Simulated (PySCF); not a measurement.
Isomers of C10H12O, one GFN2-xTB conformer each. Single-point energies are computed at PBE0/pcSseg-1 (PySCF, gas phase, no added dispersion term), electronic only.

**Question.** Rank them by PBE0/pcSseg-1 energy, lowest first (kcal/mol).
A. `[CH3:1][CH2:2][c:3]1[cH:4][c:5]([CH3:6])[cH:7][cH:8][c:9]1[CH:10]=[O:11]` with C1–C2–C3–C4 96°, C8–C9–C10–O11 -176°
B. `[CH3:1][C:2]#[C:3][C:4]1=[C:5]([CH2:6][CH3:7])[CH2:8][CH2:9][C:10]1=[O:11]` with C4–C5–C6–C7 -106°
C. `[CH3:1][CH:2]([CH3:3])[C:4](=[O:5])[c:6]1[cH:7][cH:8][cH:9][cH:10][cH:11]1` with C1–C2–C4–O5 -16°, C2–C4–C6–C7 169°
D. `[CH3:1][O:2][c:3]1[c:4]([CH3:5])[cH:6][cH:7][c:8]2[c:9]1[CH2:10][CH2:11]2` with C1–O2–C3–C4 180°
E. `[CH:1]#[C:2][C@@H:3]1[C:4](=[O:5])[CH2:6][CH2:7][CH2:8][C@H:9]1[CH:10]=[CH2:11]` with C8–C9–C10–C11 117°, C2–C3–C4–O5 108°, C3–C4–C6–C7 -52°, C4–C6–C7–C8 56°, C6–C7–C8–C9 -60°
F. `[CH3:1][CH2:2][CH2:3][C:4](=[O:5])[c:6]1[cH:7][cH:8][cH:9][cH:10][cH:11]1` with C1–C2–C3–C4 180°, C2–C3–C4–O5 0°, C3–C4–C6–C7 180°

**Answer.** F (0.0), C (0.4), A (1.9), D (31.5), B (41.7), E (64.3).

As drawn, the lowest has an aromatic ring, which the highest lacks; the highest has a C≡C bond and a C=C bond outside aromatic rings, which the lowest lacks. Neighbours under 2.5 kcal/mol apart (CCCC(=O)c1ccccc1 and CC(C)C(=O)c1ccccc1; CC(C)C(=O)c1ccccc1 and CCc1cc(C)ccc1C=O) can change places with a better method, another conformer or zero-point energy. GFN2-xTB itself gives, in the same order: 1.7, 1.6, 0.0, 5.9, 28.1, 47.5. GFN2-xTB puts CCc1cc(C)ccc1C=O lowest instead; measured from each level's own lowest isomer, the values differ by up to 25.6 kcal/mol (COc1c(C)ccc2c1CC2: 5.9 against 31.5).

**Question.** Which frontier levels, dipoles and rotational constants go with these structures?

**Answer.** 
```csv
SMILES,"HOMO (eV, PBE0/pcSseg-1)",LUMO (eV),dipole (D),"A, B, C (MHz)"
CCCC(=O)c1ccccc1,-7.34,-1.62,2.85,"2921, 553.5, 469.4"
CC(C)C(=O)c1ccccc1,-7.26,-1.63,2.96,"2470, 700.6, 592.5"
CCc1cc(C)ccc1C=O,-7.26,-1.69,3.60,"1916, 827.1, 610.4"
COc1c(C)ccc2c1CC2,-6.19,0.18,1.70,"1496, 1201, 677.6"
CC#CC1=C(CC)CCC1=O,-6.68,-1.30,4.02,"1242, 881.4, 542.1"
C#C[C@@H]1C(=O)CCC[C@H]1C=C,-7.11,-0.73,3.17,"1390, 1031, 967.5"
```

Cost: 6 timed runs behind this (PBE0/pcSseg-1 NMR shielding; inputs of 23 atoms) took 41 s to 1.9 min of wall time each (median 51 s), on one thread of Arm Neoverse V1 or Intel Xeon 6975P-C (where recorded). Some hosts were shared with other jobs, which can slow a run.
